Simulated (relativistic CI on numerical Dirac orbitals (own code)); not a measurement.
# Energy levels of Pu³⁴⁺

Calculated at this level of theory: Dirac-Coulomb-Breit CI, KLI orbitals optimised for each configuration, model QED (radiative potential, 1s self-energy scaled to tabulated hydrogen-like ionisation energies), unscaled Slater integrals (own radial code, finite nucleus).

CI space (outside the closed core [Ar] 3d10 4s2): 4p6 4d10 4f14, 4p6 4d10 4f13 5s, 4p6 4d10 4f12 5s2, 4p6 4d10 4f13 5p, 4p6 4d10 4f12 5s 5p, 4p6 4d10 4f13 5d, 4p6 4d10 4f12 5p2, 4p6 4d10 4f12 5s 5d, 4p6 4d9 4f13 5s2, 4p6 4d9 4f14 5s, 4p6 4d10 4f12 5p 5d, 4p6 4d10 4f13 5f, 4p6 4d9 4f13 5s 5p, 4p6 4d10 4f13 6s, 4p6 4d9 4f14 5p, 4p6 4d10 4f12 5d2, 4p6 4d10 4f13 6p, 4p6 4d10 4f13 5g, 4p6 4d9 4f13 5p2, 4p6 4d9 4f13 5s 5d, 4p6 4d10 4f13 6d, 4p6 4d8 4f14 5s2, 4p5 4d10 4f13 5s2, 4p6 4d9 4f14 5d, 4p6 4d9 4f13 5p 5d, 4p6 4d10 4f13 6f, 4p6 4d10 4f13 7s, 4p6 4d8 4f14 5s 5p, 4p5 4d10 4f14 5s, 4p5 4d10 4f13 5s 5p, 4p6 4d10 4f13 7p, 4p6 4d9 4f13 5d2, 4p6 4d9 4f14 5f, 4p6 4d8 4f14 5p2, 4p5 4d10 4f13 5p2, 4p6 4d8 4f14 5s 5d. Levels of other configurations are missing.

```
No.      Configuration  Term  J   E (Ry)    %  Landé g         jj configuration (%)
  1      4p6 4d10 4f14    1S  0   0.0000  100                          closed (100)
  2   4p6 4d10 4f13 5s   3F°  4  13.3503  100    1.245             4f7/2^7 5s (100)
  3   4p6 4d10 4f13 5s   1F°  3  13.4158   51    1.035             4f7/2^7 5s (100)
  4   4p6 4d10 4f13 5s   3F°  2  14.3125  100    0.660     4f5/2^5 4f7/2^8 5s (100)
  5   4p6 4d10 4f13 5s   3F°  3  14.3699   51    1.037     4f5/2^5 4f7/2^8 5s (100)
  6   4p6 4d10 4f13 5p    3D  3  18.7206   58    1.206          4f7/2^7 5p1/2 (100)
  7   4p6 4d10 4f13 5p    3G  4  18.7699   43    1.075          4f7/2^7 5p1/2 (100)
  8   4p6 4d10 4f13 5p    3G  3  19.6940   75    0.815  4f5/2^5 4f7/2^8 5p1/2 (100)
  9   4p6 4d10 4f13 5p    3F  2  19.7897   42    0.893  4f5/2^5 4f7/2^8 5p1/2 (100)
 10   4p6 4d10 4f13 5p    3G  5  25.0808  100    1.196          4f7/2^7 5p3/2 (100)
 11   4p6 4d10 4f13 5p    1D  2  25.1041   52    1.065           4f7/2^7 5p3/2 (98)
 12   4p6 4d10 4f13 5p    1F  3  25.2153   43    1.133          4f7/2^7 5p3/2 (100)
 13   4p6 4d10 4f13 5p    3F  4  25.3293   72    1.177          4f7/2^7 5p3/2 (100)
 14   4p6 4d10 4f13 5p    3D  1  25.9257  100    0.491  4f5/2^5 4f7/2^8 5p3/2 (100)
 15   4p6 4d10 4f13 5p    3G  4  26.0983   53    1.034  4f5/2^5 4f7/2^8 5p3/2 (100)
 16   4p6 4d10 4f13 5p    3F  2  26.1856   56    0.856   4f5/2^5 4f7/2^8 5p3/2 (98)
 17   4p6 4d10 4f13 5p    3F  3  26.2744   49    0.991  4f5/2^5 4f7/2^8 5p3/2 (100)
 18  4p6 4d10 4f12 5s2    3H  6  27.3544   95    1.153                 4f7/2^6 (97)
 19  4p6 4d10 4f12 5s2    3F  4  27.4708   60    1.137                 4f7/2^6 (99)
 20  4p6 4d10 4f12 5s2    1D  2  27.8861   52    1.022                 4f7/2^6 (95)
 21  4p6 4d10 4f12 5s2    3H  5  28.2737   99    1.028         4f5/2^5 4f7/2^7 (99)
 22  4p6 4d10 4f12 5s2    3F  4  28.4111   36    1.026         4f5/2^5 4f7/2^7 (99)
 23  4p6 4d10 4f12 5s2    3F  3  28.4492   99    1.078         4f5/2^5 4f7/2^7 (99)
 24  4p6 4d10 4f12 5s2    3P  0  28.5569   67                          4f7/2^6 (93)
 25  4p6 4d10 4f12 5s2    3P  2  28.8273   57    1.140         4f5/2^5 4f7/2^7 (90)
 26  4p6 4d10 4f12 5s2    1I  6  28.9581   95    1.002         4f5/2^5 4f7/2^7 (97)
 27  4p6 4d10 4f12 5s2    3P  1  29.0913   99    1.496         4f5/2^5 4f7/2^7 (99)
 28  4p6 4d10 4f12 5s2    3H  4  29.3082   67    0.870         4f5/2^4 4f7/2^8 (99)
 29  4p6 4d10 4f12 5s2    1D  2  29.6995   47    0.987         4f5/2^4 4f7/2^8 (93)
 30  4p6 4d10 4f12 5s2    1S  0  30.6316   67                  4f5/2^4 4f7/2^8 (93)
```

Energies count from the lowest computed level; ° marks odd parity. Filled j subshells are mostly left out of the jj labels.

The mean weight of the leading LS term, summed over parents, in these 30 levels is 69 %, and that of the leading jj configuration (from the same eigenvectors) 98 %, so the LS labels are nominal.

At this charge energies of transitions that change n are usually good to better than 1 %, and those within a shell (Δn = 0) to a few per cent.

LS names give the leading component of a level, which can be under half, so a name can repeat, a term be missing and a line seem to break the LS rules.

The calculation behind this needed 12 s (wall time) on one thread (processor not recorded).
